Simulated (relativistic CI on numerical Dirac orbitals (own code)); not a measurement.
Radial parameters of Th³⁰⁺

Computed by Dirac-Coulomb-Breit CI, separate exchange-only KLI orbitals for each configuration, QED by a radiative potential, unscaled Slater integrals (own radial code, finite nucleus).

Slater integrals F^k, G^k are unscaled and averaged over j, outside the closed core [Kr]; ζ comes from projecting the Hamiltonian with its Breit term on Σ l·s of the shell.

- 4d¹⁰4f¹³5s: ζ(4f) = 22590, G^3(4f,5s) = 43590 cm⁻¹; <r>(4f) = 0.3504, <r^2>(4f) = 0.1419, <r>(5s) = 0.629, <r^2>(5s) = 0.4408 (bohr units).
- 4d¹⁰4f¹²5s²: F^2(4f,4f) = 298780, F^4(4f,4f) = 193940, F^6(4f,4f) = 141550, ζ(4f) = 23016 cm⁻¹; <r>(4f) = 0.3477, <r^2>(4f) = 0.1396 (bohr units).
- 4d¹⁰4f¹³5p: ζ(4f) = 22651, F^2(4f,5p) = 119960, G^2(4f,5p) = 37191, G^4(4f,5p) = 34905, ζ(5p) = 348070 cm⁻¹; <r>(4f) = 0.3502, <r^2>(4f) = 0.1417, <r>(5p) = 0.6749, <r^2>(5p) = 0.5095 (bohr units).

Averages of the first 10 configurations, taken without configuration mixing, which lowers the lowest level and can move excited configurations by several eV; other configurations of the list can lie among them:

| Configuration | Parity | States | Average energy above the lowest level (eV) |
| --- | --- | --- | --- |
| 4d¹⁰4f¹⁴ | even | 1 | 0.2 |
| 4d¹⁰4f¹³5s | odd | 28 | 136.4 |
| 4d¹⁰4f¹²5s² | even | 91 | 284.4 |
| 4d¹⁰4f¹³5p | even | 84 | 244.4 |
| 4d¹⁰4f¹²5s5p | odd | 1092 | 389.0 |
| 4d¹⁰4f¹²5p² | even | 1365 | 500.6 |
| 4d¹⁰4f¹³5d | odd | 140 | 374.8 |
| 4d¹⁰4f¹²5s5d | even | 1820 | 522.5 |
| 4d⁹4f¹³5s² | odd | 140 | 637.0 |
| 4d¹⁰4f¹²5p5d | odd | 5460 | 631.2 |

The calculation behind this took 2 s on one thread (processor not recorded).
